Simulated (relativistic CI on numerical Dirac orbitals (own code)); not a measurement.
# Level scheme of At XVI

These numbers are calculated, not measured: Dirac-Coulomb-Breit CI, orbitals from a KLI potential per configuration, model QED (radiative potential, 1s self-energy scaled to tabulated hydrogen-like ionisation energies), unscaled Slater integrals (own radial code, finite nucleus).

Configuration list (outside the closed core [Kr] 4d10 4f14): 5s2.5p6.5d2, 5s2.5p6.5d.5f, 5s2.5p5.5d3, 5s2.5p6.5d.6s, 5s2.5p6.5f2, 5s2.5p6.5d.6p, 5s2.5p6.5d.5g, 5s2.5p6.6s2, 5s.5p6.5d3, 5s2.5p5.5d2.5f, 5s2.5p6.5f.6s, 5s2.5p6.6s.6p, 5s2.5p6.5d.6d, 5s2.5p6.5f.6p, 5s2.5p6.6p2. Double excitations out of closed p, d and f shells are left out; levels of such configurations are missing from the list, as are those of other unlisted configurations, and high levels can miss mixing partners. Some configurations lack a partner that the ground configuration has and come out too high, among them 5s2.5p5.5d2.5f.

The lowest level is 5s2.5p6.5d2 3F_2, with 80 % of that term; Hund's rules for 5s2.5p6.5d2 give 3F with J = 2, in agreement.

| No. | Configuration | Term | J | E (eV) | % | Landé g | Lifetime (s) |
| --- | --- | --- | --- | --- | --- | --- | --- |
| 1 | 5s2.5p6.5d2 | 3F | 2 | 0.0000 | 80 | 0.741 |  |
| 2 | 5s2.5p6.5d2 | 3P | 0 | 3.7763 | 82 |  | 6.11e-01 |
| 3 | 5s2.5p6.5d2 | 3F | 3 | 4.8824 | 99 | 1.082 | 7.97e-04 |
| 4 | 5s2.5p6.5d2 | 3P | 2 | 6.7925 | 48 | 1.190 | 1.33e-03 |
| 5 | 5s2.5p6.5d2 | 3F | 4 | 7.1259 | 51 | 1.127 | 1.61e-02 |
| 6 | 5s2.5p6.5d2 | 3P | 1 | 7.3531 | 99 | 1.500 | 2.21e-03 |
| 7 | 5s2.5p6.5d2 | 1G | 4 | 11.5076 | 51 | 1.122 | 5.32e-04 |
| 8 | 5s2.5p6.5d2 | 3P | 2 | 12.6169 | 49 | 1.233 | 4.62e-04 |
| 9 | 5s2.5p6.5d2 | 1S | 0 | 17.8652 | 82 |  | 1.67e-04 |
| 10 | 5s2.5p6.5d.6s | 3D | 1 | 73.8074 | 100 | 0.497 | 2.16e-07 |
| 11 | 5s2.5p6.5d.6s | 3D | 2 | 74.2082 | 70 | 1.115 | 1.90e-07 |
| 12 | 5s2.5p5.5d3 | 5F° | 2 | 75.5011 | 30 | 1.142 | 1.68e-09 |
| 13 | 5s2.5p5.5d3 | 5D° | 1 | 75.9292 | 43 | 0.995 | 1.09e-09 |
| 14 | 5s2.5p5.5d3 | 5D° | 0 | 76.8412 | 80 |  | 2.31e-09 |
| 15 | 5s2.5p5.5d3 | 5F° | 3 | 77.7307 | 37 | 1.152 | 1.33e-09 |
| 16 | 5s2.5p5.5d3 | 5D° | 3 | 79.3410 | 32 | 1.263 | 8.80e-09 |
| 17 | 5s2.5p6.5d.6s | 3D | 3 | 79.3517 | 100 | 1.333 | 2.02e-07 |
| 18 | 5s2.5p5.5d3 | 5S° | 2 | 79.6075 | 44 | 1.731 | 3.04e-09 |
| 19 | 5s2.5p5.5d3 | 5F° | 4 | 79.8458 | 41 | 1.266 | 3.14e-09 |
| 20 | 5s2.5p6.5d.6s | 1D | 2 | 80.2072 | 69 | 1.049 | 1.66e-07 |
| 21 | 5s2.5p5.5d3 | 3F° | 2 | 80.7623 | 43 | 1.031 | 9.08e-10 |
| 22 | 5s2.5p5.5d3 | 3D° | 1 | 81.2862 | 39 | 0.874 | 2.60e-10 |
| 23 | 5s2.5p5.5d3 | 5G° | 5 | 81.5225 | 36 | 1.238 | 2.05e-09 |
| 24 | 5s2.5p5.5d3 | 3G° | 3 | 81.8252 | 44 | 0.989 | 8.20e-10 |
| 25 | 5s2.5p5.5d3 | 3F° | 4 | 81.8716 | 32 | 1.227 | 2.46e-09 |
| 26 | 5s2.5p5.5d3 | 3H° | 6 | 82.6380 | 44 | 1.185 | 2.81e-02 |
| 27 | 5s2.5p5.5d3 | 3P° | 0 | 82.8945 | 56 |  | 6.70e-09 |
| 28 | 5s2.5p5.5d3 | 3G° | 4 | 83.4847 | 30 | 1.136 | 2.42e-08 |
| 29 | 5s2.5p5.5d3 | 3G° | 3 | 83.9736 | 22 | 1.191 | 2.20e-09 |
| 30 | 5s2.5p5.5d3 | 3S° | 1 | 84.1188 | 34 | 1.590 | 3.75e-10 |
| 31 | 5s2.5p5.5d3 | 3D° | 2 | 84.1611 | 26 | 1.221 | 1.50e-09 |
| 32 | 5s2.5p5.5d3 | 3G° | 4 | 85.3420 | 40 | 1.107 | 2.10e-09 |
| 33 | 5s2.5p5.5d3 | 3D° | 2 | 85.4700 | 32 | 1.264 | 1.41e-09 |
| 34 | 5s2.5p5.5d3 | 3G° | 5 | 85.6620 | 39 | 1.151 | 2.83e-09 |
| 35 | 5s2.5p5.5d3 | 5D° | 4 | 86.0500 | 35 | 1.268 | 3.80e-09 |
| 36 | 5s2.5p5.5d3 | 3G° | 3 | 86.1881 | 54 | 0.817 | 5.01e-11 |
| 37 | 5s2.5p5.5d3 | 5F° | 5 | 86.1987 | 33 | 1.195 | 2.26e-09 |
| 38 | 5s2.5p5.5d3 | 3D° | 2 | 86.9800 | 35 | 1.193 | 1.97e-10 |
| 39 | 5s2.5p5.5d3 | 5G° | 6 | 87.0246 | 49 | 1.175 | 9.15e-04 |
| 40 | 5s2.5p5.5d3 | 3D° | 3 | 87.4458 | 27 | 1.179 | 2.71e-10 |
| 41 | 5s2.5p5.5d3 | 3F° | 2 | 87.8463 | 22 | 1.193 | 1.13e-10 |
| 42 | 5s2.5p5.5d3 | 3D° | 3 | 87.9711 | 46 | 1.271 | 2.82e-10 |
| 43 | 5s2.5p5.5d3 | 3P° | 1 | 88.0430 | 67 | 1.488 | 2.91e-10 |
| 44 | 5s2.5p5.5d3 | 3H° | 5 | 88.2904 | 40 | 1.101 | 1.24e-09 |
| 45 | 5s2.5p5.5d3 | 3G° | 4 | 88.5111 | 41 | 1.086 | 2.33e-10 |
| 46 | 5s2.5p5.5d3 | 3I° | 7 | 88.6966 | 100 | 1.142 | 2.37e-03 |
| 47 | 5s2.5p5.5d3 | 3F° | 2 | 88.7124 | 17 | 0.973 | 3.76e-11 |
| 48 | 5s2.5p5.5d3 | 3F° | 4 | 88.7950 | 63 | 1.177 | 6.03e-10 |
| 49 | 5s2.5p5.5d3 | 5P° | 3 | 89.2492 | 43 | 1.421 | 9.12e-10 |
| 50 | 5s2.5p5.5d3 | 3G° | 5 | 90.0256 | 57 | 1.142 | 3.05e-10 |
| 51 | 5s2.5p5.5d3 | 3D° | 1 | 90.1223 | 35 | 0.704 | 2.11e-11 |
| 52 | 5s2.5p5.5d3 | 3F° | 3 | 90.3611 | 51 | 1.127 | 2.72e-10 |
| 53 | 5s2.5p5.5d3 | 3P° | 0 | 90.5622 | 77 |  | 1.24e-09 |
| 54 | 5s2.5p5.5d3 | 3D° | 1 | 90.6244 | 43 | 0.816 | 9.43e-11 |
| 55 | 5s2.5p5.5d3 | 3H° | 6 | 91.2378 | 68 | 1.117 | 6.28e-04 |
| 56 | 5s2.5p5.5d3 | 1G° | 4 | 91.2896 | 34 | 1.106 | 2.03e-10 |
| 57 | 5s2.5p5.5d3 | 1D° | 2 | 91.7412 | 43 | 1.020 | 6.50e-10 |
| 58 | 5s2.5p5.5d3 | 3F° | 4 | 92.3024 | 27 | 1.102 | 1.03e-10 |
| 59 | 5s2.5p5.5d3 | 3D° | 1 | 92.5390 | 48 | 0.970 | 1.03e-11 |
| 60 | 5s2.5p5.5d3 | 3H° | 6 | 92.7697 | 53 | 1.152 | 3.55e-04 |
| 61 | 5s2.5p5.5d3 | 3F° | 3 | 92.8948 | 24 | 1.126 | 2.81e-10 |
| 62 | 5s2.5p5.5d3 | 1D° | 2 | 93.7228 | 21 | 1.147 | 7.88e-11 |
| 63 | 5s2.5p5.5d3 | 3F° | 4 | 93.8676 | 32 | 1.023 | 1.46e-09 |
| 64 | 5s2.5p6.5d.5f | 3F° | 3 | 93.8966 | 27 | 1.167 | 8.30e-11 |
| 65 | 5s2.5p5.5d3 | 3G° | 5 | 93.9346 | 41 | 1.145 | 3.11e-10 |
| 66 | 5s2.5p6.5d.6p | 3F° | 2 | 94.1595 | 52 | 0.887 | 2.00e-11 |
| 67 | 5s2.5p5.5d3 | 3P° | 0 | 94.3907 | 69 |  | 1.22e-07 |
| 68 | 5s2.5p5.5d3 | 3D° | 2 | 94.4730 | 19 | 1.084 | 2.73e-11 |
| 69 | 5s2.5p5.5d3 | 3F° | 3 | 94.6527 | 20 | 1.075 | 5.00e-11 |
| 70 | 5s2.5p5.5d3 | 3P° | 1 | 94.7482 | 57 | 1.262 | 3.58e-11 |

Energies count from the lowest computed level; ° marks odd parity; lifetimes are radiative, by E1, M1, E2, M2, E3 decay to levels of this space only.

The mean weight of the leading LS term, summed over parents, in these 70 levels is 48 %, and that of the leading jj configuration (from the same eigenvectors) 75 %, so jj coupling describes them better and the LS labels are nominal.

At this charge transitions that keep the count of f electrons are usually good to a few per cent. Terms inside the open d or f shell come out 10 to 20 % too wide with unscaled integrals. Levels and lines within the n = 5 or 6 shells can be off by up to 10 % or somewhat more, and those that change n by about 2 %, since core polarisation is missing. Levels that differ in their count of f electrons can be misplaced by several ten thousand cm⁻¹, since the correlation energy of f electrons is missing or only estimated; rates across such gaps can be off by orders of magnitude.

LS names give the leading component of a level, which can be under half, so a name can repeat, a term be missing and a line seem to break the LS rules.

Time and hardware: the run behind this took 2.6 s on one thread of Arm Neoverse N1. The host was shared, so the time is rough.
